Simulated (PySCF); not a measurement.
Excited states between 380 and 750 nm. Vertical TDDFT excitations of isolated species (PySCF; the level stands beside each; core orbitals frozen in the response), one conformer each, no solvent. Ions are computed without counter-ions or solvent.

1. `C#C[SiH2]CC(=C)C#N`
2. `CC(=O)c1cpccn1`
3. `C=C1O[C@H](C[CH+]1)OC`
4. `CC(=O)C1=PC=CN=C1`
5. `C(=C\C#N)/C`
6. `C=C[C@@H](C#N)[Si@H](C)P`

Task: For which of them does the calculation put a singlet between 380 and 750 nm?

Result: 3.

1. (B3LYP/def2-SVPD on a GFN2-xTB geometry) 217 nm (f 0.115); 213 nm (f 0.012); 206 nm (f 0.106); 204 nm (f 0.012); 197 nm (f 0.014).
2. (CAM-B3LYP/def2-SVPD on a GFN2-xTB geometry) 348 nm (f 0.000); 292 nm (f 0.008); 264 nm (f 0.000); 260 nm (f 0.029); 236 nm (f 0.007). No computed singlet lies in the visible range (380 to 750 nm); the lowest, at 348 nm, stands 0.30 eV above its violet end (3.26 eV); a Tamm–Dancoff triplet lies at 402 nm, without intensity as long as spin–orbit coupling is left out.
3. (CAM-B3LYP/def2-SVPD on a GFN2-xTB geometry) 432 nm (f 0.018); 391 nm (f 0.092); 305 nm (f 0.025); 247 nm (f 0.034); 225 nm (f 0.002). 2 computed singlets (S1 to S2) lie in the visible range (380 to 750 nm), the largest f among them at 391 nm, f = 0.092; light of that wavelength is violet, and its complementary colour is yellow-green; a Tamm–Dancoff triplet lies at 435 nm, without intensity as long as spin–orbit coupling is left out.
4. (CAM-B3LYP/def2-SVPD on a GFN2-xTB geometry) 342 nm (f 0.002); 314 nm (f 0.007); 267 nm (f 0.002); 263 nm (f 0.019); 258 nm (f 0.093). No computed singlet lies in the visible range (380 to 750 nm); the lowest, at 342 nm, stands 0.36 eV above its violet end (3.26 eV); a Tamm–Dancoff triplet lies at 403 nm, without intensity as long as spin–orbit coupling is left out.
5. (PBE0/def2-SVPD on a GFN2-xTB geometry) 198 nm (f 0.439); 192 nm (f 0.000); 178 nm (f 0.001); 167 nm (f 0.008); 165 nm (f 0.001).
6. (wB97X-D/def2-SVPD on a GFN2-xTB geometry) 187 nm (f 0.031); 183 nm (f 0.137); 176 nm (f 0.024); 173 nm (f 0.032); 171 nm (f 0.289).

Wall-clock times: TDDFT PBE0/def2-SVPD (10 atoms), 12 s; TDDFT B3LYP/def2-SVPD (15 atoms), 49 s; TDDFT wB97X-D/def2-SVPD (18 atoms), 92 s; TDDFT CAM-B3LYP/def2-SVPD (3 runs, 15 to 17 atoms), 57 s to 3.4 min each. They ran on one thread of various Arm Neoverse and Intel Xeon processors (where recorded). Each time covers all that its run computed. Some hosts were shared with other jobs.
